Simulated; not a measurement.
Results of a calculation; reference values are marked as such.
The francium ion Fr12+, configuration [Xe] 4f14 5d7.

Level of theory: scalar-relativistic Kohn-Sham, PBE, spin-unpolarised, spherical densities, point nucleus (a radial shooting solver on a logarithmic mesh with Libxc functionals).

Energy parts (hartree):
| part | energy |
|---|---|
| total | -24216.7858 |
| kinetic | 27911.3476 |
| electron-nucleus | -60312.7093 |
| Hartree | 8605.3421 |
| exchange-correlation | -420.7663 |

Orbitals (lengths in bohr, moments of r in powers of bohr):
| orbital | occ. | eigenvalue (hartree) | <r^2> |
|---|---|---|---|
| 1s | 2 | -3734.547 | 0.0003051 |
| 2s | 2 | -689.2005 | 0.004593 |
| 2p | 6 | -583.4432 | 0.004005 |
| 3s | 2 | -175.4839 | 0.02945 |
| 3p | 6 | -145.6903 | 0.03101 |
| 3d | 10 | -117.6923 | 0.02574 |
| 4s | 2 | -47.90898 | 0.1380 |
| 4p | 6 | -38.15196 | 0.1593 |
| 4d | 10 | -27.60800 | 0.1756 |
| 4f | 14 | -16.16277 | 0.1837 |
| 5s | 2 | -15.09946 | 0.6068 |
| 5p | 6 | -12.12035 | 0.7556 |
| 5d | 7 | -8.75255 | 1.017 |

The highest occupied level is 5d at -238.17 eV. The density falls to 0.001 e/bohr^3 at r = 2.18 bohr. For comparison, the ionisation energy in NIST's Atomic Spectra Database is 245 eV (theoretical). In exact Kohn-Sham theory the highest level is minus the ionisation energy, but local and semilocal functionals leave it too shallow, through self-interaction and a potential that decays too fast; potentials with the right tail come closer.

Beside tabulated values, note that spin-unpolarised runs miss the spin-polarisation part of the exchange energy of open shells, and scalar-relativistic runs lack spin-orbit coupling.

The calculation behind this needed 0.17 s of wall time on one thread (processor not recorded).
